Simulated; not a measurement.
Two isomers of CH8BFSi2: A = `B[SiH2][SiH2]CF`, B = `B[SiH2][SiH](C)F`.

Computed with an electronic-structure code on PBE0-D4/def2-TZVP structures; ΔE is electronic, products minus reactants. CCSD(T)/CBS adds triple-zeta CCSD(T) − MP2 to the extrapolated MP2 energy (def2 sets, frozen cores). DFT in def2-TZVPP. One conformer a species, not always the lowest. Close contacts that the SMILES don't draw, and that count in the energies: F···B 1.84 Å in `B[SiH2][SiH2]CF`.

A:

Z-matrix (Å, degrees):
```
Si
Si 1 2.344
B 1 2.020 2 96.3
H 1 1.489 2 109.4 3 122.6
H 1 1.490 2 109.0 3 -119.1
C 2 1.915 1 97.7 3 3.2
H 2 1.488 1 118.1 3 116.5
H 2 1.488 1 116.1 3 -111.8
H 3 1.199 1 115.8 2 -87.0
H 3 1.195 1 120.6 2 120.1
F 6 1.443 2 107.7 1 -28.8
H 6 1.091 2 112.7 1 87.1
H 6 1.090 2 116.2 1 -145.3
```

B:

```xyz
13

B     1.878    0.937    1.783
Si    0.383    1.257    0.511
Si   -0.086   -0.870   -0.399
C    -1.647   -0.885   -1.410
F    -0.248   -1.922    0.811
H     3.007    0.891    1.393
H     1.671    0.695    2.934
H    -0.870    1.783    1.122
H     0.742    2.113   -0.658
H     1.066   -1.337   -1.218
H    -1.844   -1.889   -1.795
H    -1.549   -0.205   -2.260
H    -2.504   -0.566   -0.814
```

(1) Which isomer does CCSD(T)/CBS put lower? Give the gap. (An estimate is asked.)

(2) Give E(B) − E(A) in kJ/mol with PBE0-D4, CCSD(T)/def2-TZVPP, HF/def2-TZVPP, r2SCAN-D4, ωB97M-V, PBE-D4, MP2/def2-TZVPP. (An estimate is asked.)

Largest T1 diagnostic: 0.014.

## Answers

(1) The program gave: B, by 237.4 kJ/mol.

(2) The program gave: PBE0-D4 -224.0, CCSD(T)/def2-TZVPP -232.1, HF/def2-TZVPP -266.7, r2SCAN-D4 -228.8, ωB97M-V -225.7, PBE-D4 -213.5, MP2/def2-TZVPP -242.0. None reverses the order clearly.

From PBE to PBE0 (25 % exact exchange), in def2-TZVPP and without D4, E(B) − E(A) moves by −9.9 kJ/mol. The D4 term adds +5.3 kJ/mol with B3LYP and +2.6 kJ/mol with PBE0; it sums over pairs of atoms, weighted by their polarisabilities, and B3LYP, whose exchange is more repulsive, gets the larger term.

B3LYP here is the variant with VWN-RPA as its local correlation; programs differ in this.

Wall-clock times of runs on species here (13 atoms): PBE-D4/def2-TZVPP single point (2 runs), 2.5 to 2.8 s each; PBE0-D4/def2-TZVPP single point (2 runs), 3.1 to 3.4 s each; B97M-V/def2-TZVPP single point, 8 s; wB97M-V/def2-TZVPP single point (2 runs), 11 to 12 s each; PBE0-D4/def2-TZVP vibrational analysis, 2.6 min; CCSD(T)/def2-TZVPP single point (2 runs), 2.8 to 3.2 min each. They ran on 4 threads of AMD EPYC 7B13 or Arm Neoverse V2. The hosts were shared with other jobs. The program was a development build.
